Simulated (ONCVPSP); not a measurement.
**LDA (Perdew-Zunger) ONCV dataset for bismuth (Bi), fully relativistic all-electron reference.**

The input file (ONCVPSP 4.0.1):

```
# ATOM AND REFERENCE CONFIGURATION
# atsym  z   nc   nv     iexc    psfile
  Bi 83.00   11    4        3      upf
#
#   n    l    f
    1    0    2.00
    2    0    2.00
    2    1    6.00
    3    0    2.00
    3    1    6.00
    3    2   10.00
    4    0    2.00
    4    1    6.00
    4    2   10.00
    4    3   14.00
    5    0    2.00
    5    1    6.00
    5    2   10.00
    6    0    2.00
    6    1    1.00
#
# PSEUDOPOTENTIAL AND OPTIMIZATION
# lmax
    2
#
#   l,   rc,      ep,       ncon, nbas, qcut
    0    1.85    0.00    4    7    4.50
    1    1.75    0.00    4    7    8.60
    2    1.80    0.00    3    7    8.30
#
# LOCAL POTENTIAL
# lloc, lpopt,  rc(5),   dvloc0
    4    3    1.70    0.00
#
# VANDERBILT-KLEINMAN-BYLANDER PROJECTORs
# l, nproj, debl
    0    1    3.50
    1    2    3.00
    2    2    1.20
#
# MODEL CORE CHARGE
# icmod, fcfact, rcfact
    3    3.25    1.50
#
# LOG DERIVATIVE ANALYSIS
# epsh1, epsh2, depsh
   -6.00    5.00    0.04
#
# OUTPUT GRID
# rlmax, drl
    6.00    0.01
#
# TEST CONFIGURATIONS
# ncnf
    4
# nvcnf
#   n    l    f
    4
    5    1    6.00
    5    2   10.00
    6    0    2.00
    6    1    3.00
#
    4
    5    1    6.00
    5    2   10.00
    6    0    2.00
    6    1    2.00
#
    4
    5    1    6.00
    5    2   10.00
    6    0    2.00
    6    1    0.00
#
    4
    5    1    6.00
    5    2   10.00
    6    0    2.00
    6    1    2.50
#
```

Command:

```bash
oncvpspr.x < Bi.dat > Bi.out
```

Output (shortened: citation, most of the input echo, consistency checks and plot data are left out):

```
ONCVPSP  (Optimized Norm-Conservinng Vanderbilt PSeudopotential)
relativistic version 4.0.1

#   n    l    f        energy (Ha)
    1    0    2.00    -3.3247079D+03
    2    0    2.00    -5.9740334D+02
    2    1    6.00    -4.8892220D+02    -5.7409854D+02
    3    0    2.00    -1.4466518D+02
    3    1    6.00    -1.1505783D+02    -1.3412559D+02
    3    2   10.00    -9.3710363D+01    -9.7754994D+01
    4    0    2.00    -3.3673886D+01
    4    1    6.00    -2.4385834D+01    -2.9094535D+01
    4    2   10.00    -1.6051533D+01    -1.6930277D+01
    4    3   14.00    -6.1625763D+00    -6.3645240D+00
    5    0    2.00    -6.4380843D+00
    5    1    6.00    -3.9289241D+00    -4.8446280D+00
    5    2   10.00    -1.5959054D+00    -1.7078797D+00
    6    0    2.00    -1.1417736D+00
    6    1    1.00    -6.9140294D-01    -7.9325664D-01

Reference configufation results
  iterations    23
  all-electron total energy (Ha)   -2.15690539D+04

Begin loop to  construct optimized pseudo wave functions
and semi-local pseudopoentials for all angular momenta

Calculating optimized projector #   1

 for l=   0

    Fraction of norm inside rc  0.401672
    Optimizing pswf for qcut=   4.50 a_B^-1,  ecut=  10.15 Ha
    Residual kinetic energy error=  6.68D-05 Ha
 ERROR pspot:  first pseudo wave function has node,          program will stop
 ERROR pspot: try changing psp parameters for this l
```

The run stopped because the optimised pseudo-wave of the first projector has a node, so the radial equation cannot be inverted for a potential.

The run took about 0.25 s on one core of a shared server CPU.
